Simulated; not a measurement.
Results of a calculation; reference values are marked as such.
Yb V, configuration [Kr] 4d10 4f12 5p6 5f2 (not the ground configuration).

Level of theory: Dirac Kohn-Sham, PBE, spin-unpolarised, spherical densities, finite nucleus; open shells fill j = l - 1/2 first; Fermi nuclear charge, rms radius 5.3108 fm (a radial shooting solver on a logarithmic mesh with Libxc functionals).

Energy parts (eV):
| part | energy |
|---|---|
| total | -382705.09 |
| kinetic | 425035.41 |
| electron-nucleus | -945507.68 |
| Hartree | 145703.45 |
| exchange-correlation | -7936.26 |

Orbitals (lengths in bohr, moments of r in powers of bohr; <r^-3> diverges for s and p1/2):
| orbital | occ. | eigenvalue (eV) | <r^-3> | <r^4> |
|---|---|---|---|---|
| 1s1/2 | 2 | -61226.51 | - | 7.560e-07 |
| 2s1/2 | 2 | -10430.69 | - | 0.0001157 |
| 2p1/2 | 2 | -9953.721 | - | 0.00007039 |
| 2p3/2 | 4 | -8906.719 | 13470 | 0.00009810 |
| 3s1/2 | 2 | -2410.262 | - | 0.004344 |
| 3p1/2 | 2 | -2199.489 | - | 0.003875 |
| 3p3/2 | 4 | -1977.274 | 2975 | 0.004960 |
| 3d3/2 | 4 | -1618.116 | 509.4 | 0.003444 |
| 3d5/2 | 6 | -1569.568 | 441.3 | 0.003715 |
| 4s1/2 | 2 | -535.1023 | - | 0.1045 |
| 4p1/2 | 2 | -449.6851 | - | 0.1161 |
| 4p3/2 | 4 | -399.1610 | 677.1 | 0.1486 |
| 4d3/2 | 4 | -258.4163 | 100.2 | 0.1989 |
| 4d5/2 | 6 | -249.1541 | 85.25 | 0.2152 |
| 5s1/2 | 0 | -119.4512 | - | 2.992 |
| 5p1/2 | 2 | -93.8201 | - | 4.310 |
| 5p3/2 | 4 | -85.7477 | 108.2 | 5.495 |
| 4f5/2 | 6 | -76.5205 | 14.38 | 0.7263 |
| 4f7/2 | 6 | -75.0081 | 13.78 | 0.7672 |
| 5d3/2 | 0 | -49.9664 | 10.96 | 14.96 |
| 5d5/2 | 0 | -48.9651 | 9.347 | 16.03 |
| 6p1/2 | 0 | -33.5597 | - | 104.4 |
| 6p3/2 | 0 | -31.8455 | 23.39 | 125.3 |
| 5f5/2 | 2 | -21.0966 | 0.7225 | 168.9 |
| 5f7/2 | 0 | -21.0221 | 0.7108 | 172.0 |
| 6f5/2 | 0 | -11.9780 | 0.3504 | 1990 |
| 6f7/2 | 0 | -11.9414 | 0.3443 | 2015 |

The highest occupied level is 5f5/2 at -21.097 eV. The configuration is held as typed, so some empty levels lie below it. The electron density at the nucleus is 1.026e+06 e/bohr^3. Summed over all electrons, <r^2> = 45.88 bohr^2, which gives a Langevin (diamagnetic) susceptibility term of -36.3 x 10^-6 cm^3/mol.

Timing: the run behind this took 0.21 s on one thread (processor not recorded).
